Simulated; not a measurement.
Cu(AsH3)(CN) (CH₃AsCuN), relaxed as a singlet with RKS B3LYP-D4/def2-SVP, starting from the GFN2-xTB geometry. Force threshold 0.02 eV/Å.

Start:

Cartesian coordinates in Å:
```
Cu 0.2822 0.1744 -0.9430
As -0.4001 -0.1816 1.3029
H -1.5277 0.5239 1.9517
H 0.4995 0.0182 2.4620
H -0.8489 -1.5140 1.7718
C 0.8288 0.4164 -2.7263
N 1.1662 0.5628 -3.8190
```

| step | energy (eV) | largest force component (eV/Å) | SCF passes |
| --- | --- | --- | --- |
| 1 | -108044.6457 | 1.761 | 27 |
| 2 | -108044.7260 | 0.386 | 33 |
| 3 | -108044.7361 | 0.049 | 35 |
| 4 | -108044.7365 | 0.011 | 26 |

Force components are those of the run's own axes.

End:

```xyz
7

Cu    0.268    0.161   -0.896
As   -0.399   -0.190    1.306
H    -1.563    0.583    1.884
H     0.581    0.046    2.434
H    -0.851   -1.574    1.720
C     0.812    0.411   -2.672
N     1.152    0.563   -3.776
```

By distances, no bond broke or formed. The bond that changes most is Cu1–As2, from 2.37 to 2.33 Å (atoms count from 1).

No frequencies were taken in this run, so the end may be a saddle point.

It took 9 s on 4 threads of Arm Neoverse V2 on a shared host.
